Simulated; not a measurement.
Abstraction of H: C2H8OSi + SiH(NH2)2 → C2H7OSi + SiH2(NH2)2

Species: C2H8OSi `CC[SiH2]O`, singlet; SiH(NH2)2, doublet; C2H7OSi `CC[SiH]O`, doublet; SiH2(NH2)2, singlet. A radical takes H: the energy is the difference in strength between two Si–H bonds in different surroundings.

Shapes, held fixed at every level: PBE0-D4/def2-TZVP. Flexible molecules stand in one conformer, not always the lowest. Programs: an electronic-structure code. The zero-point and thermal change to 298 K, harmonic and unscaled (PBE0-D4/def2-TZVP), is +0.7 kJ/mol.

| level | kind | ΔH(298 K) (kJ/mol) | less CCSD(T)/CBS estimate | core time (sum over the molecules) |
| --- | --- | --- | --- | --- |
| MP2/def2-SVP | perturbation theory | -1.9 | -0.6 | – |
| B3LYP-D4/def2-TZVPP | global hybrid | +0.1 | +1.4 | 47 s |
| BHLYP-D4/def2-TZVPP | global hybrid | -1.0 | +0.3 | 36 s |
| PBE0-D4/def2-TZVPP | global hybrid | -0.4 | +0.9 | 34 s |
| r2SCAN0-D4/def2-TZVPP | global hybrid | -0.4 | +0.9 | 53 s |
| wB97M-V/def2-TZVPP | range-separated hybrid | -0.9 | +0.4 | 2 min |
| CCSD/def2-TZVPP | coupled cluster or CI | -1.4 | -0.1 | – |
| CCSD(T)/CBS estimate | coupled cluster or CI | -1.3 | 0.0 | 35 min |

The highest level, CCSD(T)/CBS estimate, gives ΔH(298 K) = -1.3 kJ/mol; the levels span -1.9 to +0.1. That is about zero within the method's error. They disagree on the sign: 1 of 8 are positive. The column of differences is taken from that level and isn't an error. No measured value is set beside it here. Open shells run unrestricted. The CBS estimate extrapolates MP2 from def2-TZVPP and def2-QZVPP and adds CCSD(T) − MP2 in the triple-zeta set, cores frozen. Core time is wall time times threads, on shared x86 and Arm servers, and rough.

Time and hardware: 32 of the runs behind this (inputs of 8 to 12 atoms) needed 1.3 s to 4.8 min of wall time each (median 3.2 s), on 2 to 4 threads of AMD EPYC 7R13 or Intel Xeon Platinum 8581C (where recorded), plus one NVIDIA H100 GPU for one of the runs. For example: PBE0-D4/def2-TZVPP single point (4 runs), 1.3 to 2.8 s each on 2 to 4 threads; PBE0-D4/def2-TZVP vibrational analysis (4 runs), 51 to 68 s each on 2 to 4 threads. Each time covers all that its run computed. Some hosts and some GPUs were shared, and the program was a development build.
